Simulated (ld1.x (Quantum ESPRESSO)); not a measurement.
Building the PAW potential for dysprosium (Dy) (PBE, scalar-relativistic).

ld1.x (Quantum ESPRESSO) 7.5 input, shortened:

```
&input
   title='Dy', zed=66., rel=1, dft='PBE', iswitch=3,
   config='[Xe] 4f10 5d1 6s1 6p0'
 /
 &inputp
   pseudotype=3, lpaw=.true., tm=.true., lloc=-1, rcloc=1.45,
   nlcc=.false.,
   which_augfun='BESSEL', rmatch_augfun=0.60
 /
8
5S  1  0   2.00   0.00  1.95  2.20  0.0
6S  2  0   1.00   0.00  1.95  2.20  0.0
5P  2  1   6.00   0.00  2.05  2.25  0.0
6P  3  1   0.00   0.00  2.05  2.25  0.0
5D  3  2   1.00   0.00  2.55  3.30  0.0
5D  3  2   0.00   0.75  2.55  3.30  0.0
4F  4  3  10.00   0.00  0.75  0.90  0.0
4F  4  3   0.00   2.45  0.75  0.90  0.0
 &test
   configts(1)='4f10 5s2 5p6 5d1 6s1 6p0'
 /
```

All-electron outer shells of the reference configuration (PBE, scalar-relativistic, ld1.x):

| shell | level (eV) | outermost node (bohr) | outermost maximum (bohr) |
| --- | --- | --- | --- |
| 4p | -290.95 | 0.28 | 0.51 |
| 4d | -152.35 | 0.26 | 0.53 |
| 5s | -48.15 | 0.63 | 1.16 |
| 5p | -24.65 | 0.67 | 1.33 |
| 6s | -3.56 | 1.58 | 3.53 |
| 4f | -2.42 | – | 0.54 |
| 6p | -1.14 | 1.94 | 5.00 |
| 5d | -0.89 | 0.76 | 2.19 |

(1) Is the overlap operator S = 1 + Σ q|β⟩⟨β| positive definite (Bessel basis up to 400 Ry)?

## Answers

(1) No: its lowest eigenvalue is -0.071, in the d channel, so the generalised eigenproblem breaks down once the basis is large enough.

Test run stopped at test 1 of 7 (negative rho).

The ghost test of this file was not conclusive. Its overlap operator is not positive definite in a basis up to 400 Ry (lowest eigenvalue p -0.05, d -0.07), so the file is unfit for use: the generalised eigenproblem breaks down once the basis is large enough, and its test numbers describe a broken file.

The calculation behind this took 1.5 s of wall time on one thread (processor not recorded).
